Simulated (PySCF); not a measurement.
Isomers of [C7H14P]+ (charge +1), mass 129.083 u with the commonest isotopes. The calculation used PySCF, PBE0-D3(BJ)/def2-SVP geometry optimisation, gas phase. One conformer each, none proved a minimum here; rigid rotors.

Task: Order these by dipole moment (about the centre of mass), smallest first.
A. `[CH2:1]=[CH:2][CH2:3][P@H+:4]([CH3:5])[C:6](=[CH2:7])[CH3:8]` (charge +1) with C1–C2–C3–P4 106°, C2–C3–P4–C5 -61°, C3–P4–C6–C7 -117°
B. `[CH:1]#[C:2][CH2:3][P@@H+:4]([CH3:5])[CH2:6][CH2:7][CH3:8]` (charge +1) with C2–C3–P4–C5 177°, C3–P4–C6–C7 -178°, P4–C6–C7–C8 -58°
C. `[CH:1]#[C:2][CH2:3][PH+:4]([CH2:5][CH3:6])[CH2:7][CH3:8]` (charge +1) with C2–C3–P4–C5 177°, C3–P4–C5–C6 -57°, C3–P4–C7–C8 174°
D. `C[P@+]12CC[C@H](CC1)C2`

Result: A (1.33 D), C (1.70 D), D (2.11 D), B (2.24 D).

Task: Order these by rotational constant C, smallest first.
A. `C[P@+]12CC[C@H](CC1)C2`
B. `[CH2:1]=[CH:2][CH2:3][P@H+:4]([CH3:5])[C:6](=[CH2:7])[CH3:8]` (charge +1) with C1–C2–C3–P4 106°, C2–C3–P4–C5 -61°, C3–P4–C6–C7 -117°
C. `[CH:1]#[C:2][CH2:3][P@@H+:4]([CH3:5])[CH2:6][CH2:7][CH3:8]` (charge +1) with C2–C3–P4–C5 177°, C3–P4–C6–C7 -178°, P4–C6–C7–C8 -58°
D. `[CH:1]#[C:2][CH2:3][PH+:4]([CH2:5][CH3:6])[CH2:7][CH3:8]` (charge +1) with C2–C3–P4–C5 177°, C3–P4–C5–C6 -57°, C3–P4–C7–C8 174°
E. `[CH3:1][PH+:2]([CH:3]1[CH2:4][CH2:5]1)[CH:6]1[CH2:7][CH2:8]1` (charge +1) with C1–P2–C3–C4 -80°, C1–P2–C6–C7 153°
F. `C1C[PH+]2CCC1CC2`

Result: D (785.4 MHz), C (811.4 MHz), B (876.4 MHz), E (895.7 MHz), A (1459 MHz), F (1876 MHz).

Task: Order these by rotational constant A, smallest first.
A. `[CH3:1][PH+:2]([CH:3]1[CH2:4][CH2:5]1)[CH:6]1[CH2:7][CH2:8]1` (charge +1) with C1–P2–C3–C4 -80°, C1–P2–C6–C7 153°
B. `C[P@+]12CC[C@H](CC1)C2`
C. `[CH:1]#[C:2][CH2:3][PH+:4]([CH2:5][CH3:6])[CH2:7][CH3:8]` (charge +1) with C2–C3–P4–C5 177°, C3–P4–C5–C6 -57°, C3–P4–C7–C8 174°
D. `C1C[PH+]2CCC1CC2`
E. `[CH2:1]=[CH:2][CH2:3][P@H+:4]([CH3:5])[C:6](=[CH2:7])[CH3:8]` (charge +1) with C1–C2–C3–P4 106°, C2–C3–P4–C5 -61°, C3–P4–C6–C7 -117°
F. `[CH:1]#[C:2][CH2:3][P@@H+:4]([CH3:5])[CH2:6][CH2:7][CH3:8]` (charge +1) with C2–C3–P4–C5 177°, C3–P4–C6–C7 -178°, P4–C6–C7–C8 -58°

Result: C (1833 MHz), D (2122 MHz), F (2267 MHz), A (2641 MHz), B (2697 MHz), E (3113 MHz).

```csv
SMILES,point group,Ia (u·Å²),Ib (u·Å²),Ic (u·Å²),κ,μa (D),μb (D),μc (D)
C[P@+]12CC[C@H](CC1)C2,Cs,187.35,298.27,346.34,-0.62,2.11,0.00,0.05
C=CC[P@H+](C)C(=C)C,C1,162.37,561.53,576.65,-0.98,0.87,0.85,0.54
C#CC[P@@H+](C)CCC,C1,222.92,479.30,622.85,-0.67,0.62,2.16,0.09
C#CC[PH+](CC)CC,C1,275.64,411.07,643.47,-0.15,1.65,0.39,0.12
C1C[PH+]2CCC1CC2,C3,238.18,269.16,269.44,-0.98,2.26,0.01,0.02
C[PH+](C1CC1)C1CC1,near Cs,191.34,422.29,564.23,-0.66,0.00,1.43,0.05
```

Time and hardware: 6 timed runs behind this (PBE0-D3(BJ)/def2-SVP geometry optimisation; inputs of 22 atoms) needed 76 s to 2.5 min of wall time each (median 99 s), on one thread of various AMD EPYC, Arm Neoverse and Intel Xeon processors. The hosts were shared with other jobs, which can slow a run.
